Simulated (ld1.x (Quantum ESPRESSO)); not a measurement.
Configuration tests for Ir (TM)

ld1.x (Quantum ESPRESSO) 7.5 input, shortened:

```
&input
   title='Ir', zed=77., rel=1, dft='PZ', iswitch=3,
   config='[Xe] 4f14 5d7 6s2 6p0'
 /
 &inputp
   pseudotype=2, tm=.true., lloc=0,
   nlcc=.true., new_core_ps=.true.
 /
3
5P  2  1   6.00   0.00  1.05  1.05  0.0
5D  3  2   7.00   0.00  1.25  1.25  0.0
5S  1  0   2.00   0.00  0.95  0.95  0.0
 &test
   configts(1)='5s2 5p6 5d7 6s2 6p0'
 /
```

Occupied shells without a wave of their own: 6s. They enter only through the test configuration that unscreens the potential, and ld1.x also counts them in the model core charge.

Energies are relative to the spin-unpolarised reference configuration 5s2 5p6 5d7 6s2 6p0; without spin polarisation the order of configurations can differ from experiment. Spin-polarised rows fill each open shell by Hund’s rule, majority spin first.

ld1.x takes every shell without a wave as core, so the model core holds the 6s electrons as well and exchange and correlation see them twice. This cancels in the reference configuration, but the file is broken for other ones, and its errors say nothing about a proper core correction.

```csv
valence configuration,charge,ΔE all-electron (eV),error AE − PS (meV)
5s2 5p6 5d7 6s1 6p0,+1,10.185,-240
5s2 5p6 5d7 6s0 6p0,+2,28.035,-772
5s2 5p6 5d6 6s0 6p0,+3,58.877,-1193
5s2 5p6 5d7 6s0 6p2,0,11.191,-315
5s2 5p6 5d7.5 6s1.5 6p0,0,-0.258,-58
5s2 5p6 5d5 6s0 6p0,+4,102.758,-1674
5s2 5p6 5d7 6s1 6p1,0,5.408,-139
5s2 5p6 5d7 6s2 6p0 (spin-polarised),0,-1.152,-40
5s2 5p6 5d7 6s1 6p0 (spin-polarised),+1,8.356,-388
```

Levels in the configuration 5s2 5p6 5d7 6s1 6p1:

```tsv
level	all-electron (eV)	pseudo (eV)
5s	-100.180	-100.177
5p	-56.811	-56.799
5d	-9.116	-9.100
6s	-7.894	-8.005
6p	-2.294	-2.246
```

Cost: the calculation behind this took 2.4 s of wall time on one thread (processor not recorded).
